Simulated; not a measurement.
Geometry (Å), basis def2-TZVP:
```xyz
3

Zr     0.00178     0.00247    -0.04398
H      1.53399    -0.06286     0.94232
H     -1.60518    -0.03612     0.81677
```

Output of a run of the program:

```
Functional definition: HF
these checks for a lower state are left out or cut short: cluster_reference
integrals: 0.01 GiB planned
490 factors; integrals over basis functions are off by at most 1.3e-4 eV
mean field: 0.07 GiB planned
mean field evaluation 1: about -1292.7443 eV, gradient 1.7e1 eV
mean field evaluation 2: about -1292.7443 eV, gradient 1.7e1 eV
mean field evaluation 4: about -1294.1801 eV, gradient 1.9e0 eV
mean field evaluation 8: about -1294.2181 eV, gradient 1.6e-1 eV
mean field evaluation 16: about -1290.7031 eV, gradient 8.7e0 eV
mean field evaluation 32: about -1294.2193 eV, gradient 9.1e-6 eV
mean field evaluation 64: about -1293.4332 eV, gradient 6.6e-2 eV
mean field -1294.21933832 eV, -47.5616834301 hartree, gradient 2.7e-6 eV, S^2 0.000000; 8 other end points of the search recorded, 0 dependent functions left out; unrestricted orbitals would lower it
4 core orbitals not correlated
reference -1294.21933832 eV, -47.5616834301 hartree; 3, 3 occupied and 45, 45 virtual orbitals, 490 factors
densities: 0.06 GiB planned
second order -2.39633553 eV of doubles, -0.00000000 eV of singles
the calculation of the forces begins
relax step   1: F+E_penalty+E_count = -1296.61567386 eV  Δ(F+E_penalty+E_count) = +0.000e0 eV  max|allowed force component| = 8.780e-2 eV/Å  Δτ_max = 0.0000 Å  (328 SCF iters, accepted)
these checks for a lower state are left out or cut short: starts, cluster_reference, orbital_swaps, neighbouring_geometries, increment
integrals: 0.01 GiB planned
490 factors; integrals over basis functions are off by at most 1.3e-4 eV
mean field: 0.07 GiB planned
mean field evaluation 96: about -1294.2278 eV, gradient 2.2e-6 eV
mean field -1294.22783326 eV, -47.5619956131 hartree, gradient 2.2e-6 eV, S^2 0.000000; 0 other end points of the search recorded, 0 dependent functions left out; unrestricted orbitals would lower it
4 core orbitals not correlated
reference -1294.22783326 eV, -47.5619956131 hartree; 3, 3 occupied and 45, 45 virtual orbitals, 490 factors
densities: 0.06 GiB planned
second order -2.37858677 eV of doubles, -0.00000000 eV of singles
the calculation of the forces begins
relax step   2: F+E_penalty+E_count = -1296.60642003 eV  Δ(F+E_penalty+E_count) = +9.254e-3 eV  max|allowed force component| = 1.956e-1 eV/Å  Δτ_max = 0.0957 Å  (46 SCF iters, rejected (line search))
these checks for a lower state are left out or cut short: starts, cluster_reference, orbital_swaps, neighbouring_geometries, increment
integrals: 0.01 GiB planned
490 factors; integrals over basis functions are off by at most 1.3e-4 eV
mean field: 0.07 GiB planned
mean field -1294.23078428 eV, -47.5621040611 hartree, gradient 2.3e-6 eV, S^2 0.000000; 0 other end points of the search recorded, 0 dependent functions left out; unrestricted orbitals would lower it
4 core orbitals not correlated
reference -1294.23078428 eV, -47.5621040611 hartree; 3, 3 occupied and 45, 45 virtual orbitals, 490 factors
densities: 0.06 GiB planned
second order -2.38981513 eV of doubles, -0.00000000 eV of singles
the calculation of the forces begins
relax step   3: F+E_penalty+E_count = -1296.62059941 eV  Δ(F+E_penalty+E_count) = -4.926e-3 eV  max|allowed force component| = 2.924e-2 eV/Å  Δτ_max = 0.0358 Å  (46 SCF iters, accepted)
these checks for a lower state are left out or cut short: starts, cluster_reference, orbital_swaps, neighbouring_geometries, increment
integrals: 0.01 GiB planned
490 factors; integrals over basis functions are off by at most 1.3e-4 eV
mean field: 0.07 GiB planned
mean field -1294.22996330 eV, -47.5620738906 hartree, gradient 1.3e-6 eV, S^2 0.000000; 0 other end points of the search recorded, 0 dependent functions left out; unrestricted orbitals would lower it
4 core orbitals not correlated
reference -1294.22996330 eV, -47.5620738906 hartree; 3, 3 occupied and 45, 45 virtual orbitals, 490 factors
densities: 0.06 GiB planned
second order -2.39068605 eV of doubles, -0.00000000 eV of singles
the calculation of the forces begins
relax step   4: F+E_penalty+E_count = -1296.62064935 eV  Δ(F+E_penalty+E_count) = -4.994e-5 eV  max|allowed force component| = 9.392e-3 eV/Å  Δτ_max = 0.0035 Å  (39 SCF iters, accepted)
these checks for a lower state are left out or cut short: starts, cluster_reference, orbital_swaps, neighbouring_geometries, increment
integrals: 0.01 GiB planned
490 factors; integrals over basis functions are off by at most 1.3e-4 eV
mean field: 0.07 GiB planned
mean field -1294.23022671 eV, -47.5620835710 hartree, gradient 2.2e-6 eV, S^2 0.000000; 0 other end points of the search recorded, 0 dependent functions left out; unrestricted orbitals would lower it
4 core orbitals not correlated
reference -1294.23022671 eV, -47.5620835710 hartree; 3, 3 occupied and 45, 45 virtual orbitals, 490 factors
densities: 0.06 GiB planned
second order -2.39042834 eV of doubles, -0.00000000 eV of singles
the calculation of the forces begins
relax step   5: F+E_penalty+E_count = -1296.62065506 eV  Δ(F+E_penalty+E_count) = -5.712e-6 eV  max|allowed force component| = 8.692e-6 eV/Å  Δτ_max = 0.0007 Å  (37 SCF iters, accepted)
these checks for a lower state are left out or cut short: cluster_reference
integrals: 0.01 GiB planned
490 factors; integrals over basis functions are off by at most 1.3e-4 eV
mean field: 0.07 GiB planned
mean field evaluation 128: about -1294.2309 eV, gradient 3.2e-2 eV
mean field evaluation 160: about -1293.7354 eV, gradient 9.5e0 eV
mean field evaluation 192: about -1294.2066 eV, gradient 2.5e0 eV
mean field -1294.23022671 eV, -47.5620835710 hartree, gradient 2.2e-6 eV, S^2 0.000000; 9 other end points of the search recorded, 0 dependent functions left out; unrestricted orbitals would lower it
4 core orbitals not correlated
reference -1294.23022671 eV, -47.5620835710 hartree; 3, 3 occupied and 45, 45 virtual orbitals, 490 factors
densities: 0.06 GiB planned
second order -2.39042834 eV of doubles, -0.00000000 eV of singles
the calculation of the forces begins
mean field evaluation 224: about -1294.2309 eV, gradient 3.2e-2 eV
Total energy: -1296.62065506 eV, -47.6499301923 hartree
Atom 0 at     0.000510     0.000709    -0.012601 Å, force     0.000000     0.000000    -0.000009 eV/Å
Atom 1 at     1.567791    -0.062257     0.927955 Å, force     0.000000    -0.000000     0.000004 eV/Å
Atom 2 at    -1.637718    -0.034959     0.799752 Å, force    -0.000000    -0.000000     0.000004 eV/Å
Dipole moment:     0.013753     0.019120    -0.339802 e Å
Checks for a lower state left out: cluster_reference
```

Write an input that produces this run.

Several could match; the one computed here: 
Input:
```yaml
crystal:
  periodic: [false, false, false]
  atoms:
    - {symbol: Zr, position_ang: [0.00177991, 0.00247453, -0.04397706]}
    - {symbol: H, position_ang: [1.53398685, -0.06285687, 0.94231603]}
    - {symbol: H, position_ang: [-1.60518343, -0.03612437, 0.81676637]}
basis:
  gaussian:
    orbitals: def2-TZVP
magnetization: {spin_polarized: false}
correlation: {method: mp2, electrons: outside_noble_gas}
relax: {f_tol: 0.003, max_steps: 100}
```
